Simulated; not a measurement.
Results of a calculation; reference values are marked as such.
Charge is removed step by step from the 7s1/2 level of Rg, starting from [Rn] 5f14 6d10 7s1. Code: a radial shooting solver on a logarithmic mesh with Libxc functionals. Model: Dirac Kohn-Sham, PBE, spin-unpolarised, spherical densities, point nucleus.

removed (e)  E - E(0) (eV)  eigenvalue (eV)  E minus straight line (eV)
0                    0.000           -8.554                       0.000
0.125                1.129           -9.507                      -0.431
0.25                 2.377          -10.474                      -0.743
0.375                3.748          -11.455                      -0.932
0.5                  5.241          -12.448                      -0.999
0.625                6.860          -13.453                      -0.940
0.75                 8.605          -14.470                      -0.755
0.875               10.478          -15.499                      -0.442
1                   12.480          -16.537                       0.000

Removing the whole electron costs 12.480 eV by Delta-SCF, against 8.554 eV from minus the eigenvalue at the starting occupation. Slater's transition state (half an electron removed) gives 12.448 eV. Integrating minus the eigenvalue over the occupation (Janak's theorem) gives 12.480 eV. The mean slope of the eigenvalue, de/dn, is 7.98 eV per electron.

Timing: 9 timed runs behind this needed 0.24 to 0.26 s of wall time each (median 0.25 s), on one thread (processor not recorded).
